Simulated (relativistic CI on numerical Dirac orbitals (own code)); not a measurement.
No XXX: q coefficients and field-shift factors

These numbers are calculated, not measured: Dirac-Coulomb-Breit CI, KLI orbitals optimised for each configuration, derivatives by finite differences, unscaled Slater integrals, QED left out (own radial code, finite nucleus).

Configuration list (outside the closed core [Kr] 4d10 4f14): 5s²5p⁶5d⁵, 5s²5p⁶5d⁴5f, 5s²5p⁴5d⁷, 5s²5p⁶5d⁴6s, 5s5p⁶5d⁶, 5s²5p⁶5d³6s², 5p⁶5d⁷, 5p⁶5d⁵6s². Levels of other configurations are missing.

With x = (α/α₀)² − 1 an excitation energy changes as ω = ω₀ + qx; K = 2q/ω₀ is the relative enhancement. Terms are leading LS components, so labels can repeat. The field-shift factor is F = δν/δ⟨r²⟩ for the transition from the lowest level.

Lowest level 5s²5p⁶5d⁵ ²D5/2.

| Level | ω₀ (cm⁻¹) | q (cm⁻¹) | K | F (GHz/fm²) |
| --- | --- | --- | --- | --- |
| 5s²5p⁶5d⁵ ⁶S5/2 | 140283 | 170900 | 2.44 | 33.6 |
| 5s²5p⁶5d⁵ ⁴G7/2 | 168909 | 168300 | 1.99 | 33.6 |
| 5s²5p⁶5d⁵ ⁴D3/2 | 170193 | 169600 | 1.99 | 32.2 |
| 5s²5p⁶5d⁵ ²H11/2 | 176835 | 167500 | 1.89 | 35.4 |
| 5s²5p⁶5d⁵ ²G9/2 | 186350 | 170100 | 1.83 | 34.8 |
| 5s²5p⁶5d⁵ ²D5/2 | 192316 | 172700 | 1.8 | 35.4 |
| 5s²5p⁶5d⁵ ⁴P1/2 | 198603 | 179200 | 1.8 | 34.7 |
| 5s²5p⁶5d⁵ ²F7/2 | 202985 | 170200 | 1.68 | 32.9 |
| 5s²5p⁶5d⁵ ²D3/2 | 238222 | 180300 | 1.51 | 38.8 |
| 5s²5p⁶5d⁵ ⁶S5/2 | 305022 | 337300 | 2.21 | 64.5 |
| 5s²5p⁶5d⁵ ⁴D7/2 | 326858 | 340600 | 2.08 | 65.5 |
| 5s²5p⁶5d⁵ ⁴G11/2 | 332830 | 338900 | 2.04 | 67.9 |
| 5s²5p⁶5d⁵ ⁴G9/2 | 335047 | 339200 | 2.02 | 66.3 |

At this charge energies of transitions that change n are usually good to better than 1 %, and those within a shell (Δn = 0) to a few per cent. Terms inside the open d or f shell come out 10 to 20 % too wide with unscaled integrals.
